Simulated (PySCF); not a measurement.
## Shieldings and the share of exact exchange

Molecule: SMILES C/N=[CH]\[GeH3], C2H7GeN.

Geometry (Å), atoms numbered from 1 in this order:
```xyz
11

C    -1.4693    0.0033   -0.1314
N    -0.7149    1.2150   -0.0208
C     0.5487    1.2022   -0.0854
Ge    1.7616   -0.3523   -0.3284
H    -2.0893   -0.1203    0.7713
H    -0.8648   -0.9161   -0.2707
H    -2.1708    0.0904   -0.9771
H     1.0549    2.1797    0.0043
H     1.4969   -1.0796   -1.6603
H     3.1968    0.2023   -0.3364
H     1.6224   -1.3678    0.8215
```

GIAO shieldings (ppm, equivalent atoms averaged) in PySCF on the PBE0-D3(BJ)/def2-SVP geometry, basis pcSseg-2, gas phase, non-relativistic:

```tsv
functional	exact exchange (%)	σ(C1)	σ(Ge4)
BLYP	0	121.0	1562.5
BP86	0	124.6	1580.5
PBE	0	125.1	1592.9
PBE0	25	131.0	1634.5
mPW1PW91	25	130.3	1626.1
BHandHLYP	50	133.0	1651.2
HF	100	143.5	1738.8
```

Task: Fit each shielding as a line in the percentage of exact exchange.

Result: σ(C1) = 124.2 + 0.20 x (rms 1.6 ppm); σ(Ge4) = 1581.7 + 1.57 x (rms 10.6 ppm). The functionals also differ in their semilocal parts, which the line can't hold; Hartree–Fock has no correlation at all.

Task: What does the line predict for B3LYP (20 %), and what does the run give?

Result: σ(C1): 128.2 predicted, 126.2 computed; σ(Ge4): 1613.1 predicted, 1597.9 computed ppm.

Time and hardware: 8 timed runs behind this (inputs of 11 atoms) took 14 to 33 s of wall time each (median 32 s), on one thread of Arm Neoverse V2 (where recorded). Of these: HF/pcSseg-2 NMR shielding, 14 s; BLYP/pcSseg-2 NMR shielding, 32 s; BHandHLYP/pcSseg-2 NMR shielding, 32 s; PBE/pcSseg-2 NMR shielding, 33 s. The times give a sense of scale, and aren't a controlled comparison. Some hosts were shared, so the times are rough.
